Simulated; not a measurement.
C$_{2}$H$_{5}$BFN (`CN1BC1F`), relaxed with RKS PBE0-D4/def2-TZVP from a PBE-D4/def2-SVP geometry. The force threshold is 0.005 eV/Å; the program also tests the step.

The species carries charge 0 and has multiplicity 1.

Start:

```xyz
10

C    -0.550   -0.922    0.902
N     0.203   -0.142   -0.041
B     1.158    0.113   -0.990
C     0.122    1.198   -0.552
F    -0.999    1.466   -1.336
H    -0.522   -0.455    1.910
H    -0.135   -1.946    0.970
H    -1.612   -0.988    0.586
H     2.073   -0.365   -1.607
H     0.262    2.039    0.158
```

| step | energy (eV) | largest force (eV/Å) | largest move (Å) |
| --- | --- | --- | --- |
| 1 | -7032.8380 | 0.587 | 0.000 |
| 2 | -7032.8778 | 0.313 | 0.024 |
| 3 | -7032.8828 | 0.064 | 0.011 |
| 4 | -7032.8829 | 0.031 | 0.002 |
| 5 | -7032.8830 | 0.009 | 0.004 |
| 6 (rejected) | -7032.8830 | 0.017 | 0.004 |
| 7 | -7032.8830 | 0.003 | 0.002 |

End:

```xyz
10

C    -0.550   -0.915    0.896
N     0.197   -0.143   -0.047
B     1.146    0.109   -0.978
C     0.129    1.185   -0.540
F    -0.983    1.462   -1.325
H    -0.523   -0.443    1.882
H    -0.126   -1.917    0.969
H    -1.592   -0.993    0.580
H     2.042   -0.357   -1.594
H     0.260    2.013    0.157
```

Run time 82 s (2 threads of an AMD EPYC on a shared host); peak host memory 0.41 GiB.
